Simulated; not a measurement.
Reaction (hydrogenolysis of a Ge–Si bond): `[SiH3][GeH]1[CH2][SiH2]1` + H₂ → `[CH2]1[SiH2][GeH2]1` + SiH₄

Gas-phase electronic energies from the program, PBE0-D4/def2-TZVP geometries. CBS: MP2 limit from def2 TZ/QZ plus the TZ coupled-cluster correction, frozen cores. This one scheme is used for every species. Functionals use def2-TZVPP. For Ge outer-core shells are correlated without core-valence functions, which leaves a few kJ/mol of doubt a bond. Scalar relativity is left out up to krypton.

`[SiH3][GeH]1[CH2][SiH2]1`:

Z-matrix (Å, degrees):
```
Si
Ge 1 2.356
H 1 1.486 2 110.9
H 1 1.487 2 111.7 3 -121.5
H 1 1.487 2 107.3 3 119.2
C 2 2.021 1 114.0 3 -158.4
Si 2 2.305 1 121.4 3 -101.1
H 2 1.533 1 118.6 3 65.9
H 6 1.087 2 115.1 1 -134.6
H 6 1.087 2 115.6 1 -1.6
H 7 1.482 2 120.9 1 159.4
H 7 1.482 2 120.5 1 7.6
```

H₂:

```xyz
2

H     0.000   -0.321   -0.191
H     0.000    0.321    0.191
```

`[CH2]1[SiH2][GeH2]1`:

Cartesian coordinates in Å:
```
C 0.291 0.541 -0.807
Si -1.229 -0.251 -0.035
Ge 0.867 -0.341 0.901
H 0.684 0.104 -1.721
H 0.348 1.626 -0.822
H -1.804 -1.427 -0.731
H -2.265 0.661 0.504
H 1.314 0.628 1.996
H 1.794 -1.542 0.714
```

SiH₄:

Z-matrix (Å, degrees):
```
Si
H 1 1.485
H 1 1.485 2 109.5
H 1 1.485 2 109.5 3 -120.0
H 1 1.485 2 109.5 3 120.0
```

```tsv
level	ΔE (kcal/mol)	difference from CCSD(T)/CBS
revPBE-D4	5.4	2.3
CAM-B3LYP-D4	0.4	-2.7
B2PLYP	0.9	-2.2
r2SCAN0	2.4	-0.7
BHLYP	-1.7	-4.8
MP2/def2-SVP	0.3	-2.8
CCSD(T)/def2-SVP	-1.1	-4.2
SCS-MP2/def2-QZVPP	1.8	-1.3
HF/CBS(def2)	-5.5	-8.6
MP2/CBS(def2)	4.6	1.5
CCSD(T)/CBS	3.1	0
```

Largest T1 diagnostic among the species: 0.012.

In def2-TZVPP, CCSD(T) changes the Hartree–Fock value by +7.3 kcal/mol (the triples alone add +1.4 kcal/mol) and MP2 changes it by +8.7 kcal/mol. Leaving LDA and LC-ωPBE aside and taking each functional with its dispersion term where it has one, the values spread over 5.1 kcal/mol, from CAM-B3LYP-D4 to revPBE-D4.

CCSD(T)/CBS has its own doubt, a few kJ/mol and more with outer-core shells, so smaller differences from it don't rank the levels.

Wall-clock times of runs on species here (2 to 12 atoms): revPBE-D4/def2-TZVPP single point (4 runs), 0.1 to 2.4 s each on 2 to 4 threads; PBE0-D4/def2-TZVPP single point (4 runs), 0.05 to 3.6 s each on 2 to 4 threads; CAM-B3LYP-D4/def2-TZVPP single point (4 runs), 0.1 to 4.2 s each on 2 to 4 threads; CCSD(T)/def2-QZVPP single point (2 runs), 0.15 to 12 s each on 2 threads; MP2/def2-QZVPP single point (2 runs), 24 s each on 4 threads; PBE0-D4/def2-TZVP vibrational analysis (4 runs), 0.15 s to 2.5 min each on 2 to 4 threads. The processor was Intel Xeon Platinum 8488C (where recorded). Some hosts were shared, and the program was a development build.
